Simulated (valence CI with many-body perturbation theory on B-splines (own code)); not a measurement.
The numbers below are computed, except where a source is named.
**Bh⁷⁶⁺: what the settings do**

Method: valence CI with perturbative core correlation (CI+MBPT): three valence electrons over a frozen Dirac-Fock core [Ar] 3d10, a basis of 6 s, 6 p, 5 d, 3 f, 1 g functions for each j, with the one-electron correlation potential Σ1, the two-electron term Σ2, the three-electron term Σ3, Breit, model QED; selected CI, second order for the rest, scaled by the run's own slope (own B-spline code, finite nucleus).

The last digits are not significant, and no measured levels were compared; by estimate large intervals hold to a few tenths of a per cent, small ones and those within an open d or f shell to about a per cent.

The reference run has the lowest level (4s^2 4p1/2) J=1/2 and an ionisation energy of 6759.52 eV. Its largest variational space holds 2996 state functions.

Levels are named by their leading jj configuration (3d3/2^4 stands for four electrons in 3d with j = 3/2), which in mixed levels can hold well under half, so a name can repeat and another be missing. Letters in brackets count levels of one name in rising energy.

Changed runs:
A. shift of the energy in Σ1 (hartree) 0 → -52.008
B. box radius (bohr) 1.4884 → 1.08
C. averaging of valence orbitals over low configurations on → off; logarithmic knot step 0.27 → 0.33
D. logarithmic knot step 0.27 → 1.1 (bad on purpose)

Excitation energies of the reference run in cm⁻¹, and shifts in cm⁻¹:

| Level | Reference | A | B | C | D |
| --- | --- | --- | --- | --- | --- |
| (4s 4p1/2^2) J=1/2 | 1580800 | +332 | +0.5 | -2.0 | -8670 |
| (4s^2 4p3/2) J=3/2 | 5940740 | -617 | +1.9 | -7.9 | +6615 |
| (4s 4p1/2 4p3/2) J=3/2 [a] | 7320090 | -283 | +2.4 | -0.7 | -1960 |
| (4s 4p1/2 4p3/2) J=5/2 | 7442890 | -286 | +2.2 | -2.5 | -1979 |
| (4s 4p1/2 4p3/2) J=3/2 [b] | 7593580 | -286 | +2.3 | -8.0 | -1729 |
| (4s 4p1/2 4p3/2) J=1/2 | 7618160 | -290 | +2.3 | -8.1 | -2031 |
| (4s^2 4d3/2) J=3/2 | 8265010 | -259 | +3.3 | +50 | +4462 |
| (4p1/2^2 4p3/2) J=3/2 | 9165950 | +41 | +2.7 | -11 | -10258 |
| (4s^2 4d5/2) J=5/2 | 9352450 | -624 | +3.7 | +49 | +4732 |
| (4s 4p1/2 4d3/2) J=3/2 [a] | 9524460 | +82 | +4.2 | +44 | -3928 |
| (4s 4p1/2 4d3/2) J=5/2 | 9644260 | +79 | +4.1 | +49 | -3832 |
| (4s 4p1/2 4d3/2) J=1/2 | 9821480 | +74 | +4.0 | +63 | -3829 |
| Ionisation energy (eV) | 6759.52 | -0.43 | +0.00077 | +0.00048 | +0.57 |

Run times: 5 timed runs behind this took 16 to 25 s of wall time each (median 23 s), on one thread of Arm Neoverse V1. The hosts were shared, so the times are rough.
